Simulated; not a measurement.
`[F][Zn][GeH]1[CH2][SiH2]1` + H₂ → `[F][ZnH]` + `[CH2]1[SiH2][GeH2]1`  (hydrogenolysis of a Zn–Ge bond)

Program: an electronic-structure code. Geometries: PBE0-D4/def2-TZVP. ΔE: electronic, gas phase. CCSD(T)/CBS is the MP2 limit (def2-TZVPP, def2-QZVPP) plus CCSD(T) − MP2 in def2-TZVPP, frozen cores. This one scheme is used for every species. Functionals use def2-TZVPP. B3LYP here is the variant with VWN-RPA as its local correlation; programs differ in this. HSE06 is defined as in plane-wave codes. For Ge outer-core shells are correlated without core-valence functions, which leaves a few kJ/mol of doubt a bond. Scalar relativity is left out up to krypton. Each species was taken in one conformer, which may not be the lowest.

`[F][Zn][GeH]1[CH2][SiH2]1`:

Cartesian coordinates in Å:
```
F -3.566 2.452 0.660
Zn -2.013 1.630 0.760
Ge 0.057 0.550 0.826
C 0.169 -1.288 -0.021
Si 1.204 -0.128 -1.062
H 0.862 0.598 2.131
H -0.752 -1.679 -0.443
H 0.682 -2.026 0.589
H 0.684 0.204 -2.409
H 2.673 -0.313 -1.030
```

H₂:

Z-matrix (Å, degrees):
```
H
H 1 0.746
```

`[F][ZnH]`:

Cartesian coordinates in Å:
```
F -0.758 -0.424 -1.425
Zn 0.037 0.021 0.069
H 0.721 0.403 1.356
```

`[CH2]1[SiH2][GeH2]1`:

```xyz
9

C     0.390   -0.794   -0.496
Si    0.210   -0.082    1.235
Ge   -0.620    0.933   -0.652
H     1.381   -0.804   -0.942
H    -0.170   -1.694   -0.737
H     1.441    0.418    1.890
H    -0.688   -0.801    2.170
H    -2.078    0.778   -1.088
H     0.134    2.046   -1.380
```

```
             level  ΔE (kJ/mol)  difference from CCSD(T)/CBS
       LDA (SPW92)         43.8                        -11.3
            PBE-D4         53.1                         -2.0
         revPBE-D4         53.1                         -2.0
           BLYP-D4         52.0                         -3.1
         r2SCAN-D4         49.9                         -5.2
            B97M-V         29.9                        -25.2
           PBE0-D4         49.4                         -5.7
          B3LYP-D4         48.5                         -6.6
        r2SCANh-D4         49.3                         -5.8
        r2SCAN0-D4         48.4                         -6.7
          HSE06-D4         49.9                         -5.2
          BHLYP-D4         44.9                        -10.2
      CAM-B3LYP-D4         38.6                        -16.5
           ωB97X-V         40.0                        -15.1
           ωB97M-V         43.8                        -11.3
            B2PLYP         45.7                         -9.4
               PBE         49.4                         -5.7
            revPBE         48.9                         -6.2
              BLYP         45.4                         -9.7
              PBE0         45.9                         -9.2
             B3LYP         42.6                        -12.5
           r2SCANh         48.1                         -7.0
           r2SCAN0         47.1                         -8.0
             HSE06         46.4                         -8.7
             BHLYP         37.9                        -17.2
         CAM-B3LYP         34.7                        -20.4
           LC-ωPBE         34.6                        -20.5
RPA@PBE/def2-TZVPP         37.7                        -17.4
       HF/def2-SVP         26.3                        -28.8
      MP2/def2-SVP         52.9                         -2.2
     CCSD/def2-SVP         42.4                        -12.7
     HF/def2-TZVPP         25.4                        -29.7
SCS-MP2/def2-TZVPP         45.7                         -9.4
   CCSD/def2-TZVPP         39.6                        -15.5
CCSD(T)/def2-TZVPP         44.3                        -10.8
     HF/def2-QZVPP         26.1                        -29.0
    MP2/def2-QZVPP         60.2                          5.1
SCS-MP2/def2-QZVPP         51.3                         -3.8
     MP2/CBS(def2)         64.6                          9.5
    CCSD/CBS(def2)         50.4                         -4.7
       CCSD(T)/CBS         55.1                            0
```

(1) What do rigid-rotor, harmonic-oscillator terms from PBE0-D4/def2-TZVP frequencies (298.15 K, 1 bar) make of the CCSD(T)/CBS value? (Estimate.)

Largest T1 diagnostic among the species: 0.018.

## Answers

(1) The calculation gave: ΔZPE = +7.5 kJ/mol, ΔH = +56.1 kJ/mol, ΔS = 17 J/(mol·K), ΔG = +51.1 kJ/mol.

From BLYP to BHLYP (50 % exact exchange), in def2-TZVPP and without D4, ΔE moves by −7.5 kJ/mol. Leaving LDA and LC-ωPBE aside and taking each functional with its dispersion term where it has one, the values spread over 23.2 kJ/mol, from B97M-V to revPBE-D4. LDA lies −5.6 kJ/mol from PBE without D4. The D4 term adds +6.0 kJ/mol with B3LYP and +3.5 kJ/mol with PBE0; it sums over pairs of atoms, weighted by their polarisabilities, and B3LYP, whose exchange is more repulsive, gets the larger term.

CCSD(T)/CBS has its own doubt, a few kJ/mol and more with outer-core shells, so smaller differences from it don't rank the levels.

Wall times of runs on species here (2 to 10 atoms): CCSD(T)/def2-QZVPP single point, 0.15 s on 2 threads; PBE-D4/def2-TZVPP single point (4 runs), 0.1 to 3.2 s each on 2 to 4 threads, plus one NVIDIA H100 GPU for one of the runs; r2SCAN0-D4/def2-TZVPP single point (4 runs), 0.15 to 6.5 s each on 2 to 4 threads, plus one NVIDIA H100 GPU for one of the runs; B97M-V/def2-TZVPP single point (4 runs), 0.15 to 11 s each on 2 to 4 threads, plus one NVIDIA H100 GPU for one of the runs; wB97M-V/def2-TZVPP single point (4 runs), 0.15 to 14 s each on 2 to 4 threads, plus one NVIDIA H100 GPU for one of the runs; PBE0-D4/def2-TZVP vibrational analysis (4 runs), 0.15 s to 2 min each on 2 to 4 threads, plus one NVIDIA H100 GPU for one of the runs. The processor was AMD EPYC 7R13 (where recorded). Some hosts and some GPUs were shared, and the program was a development build.
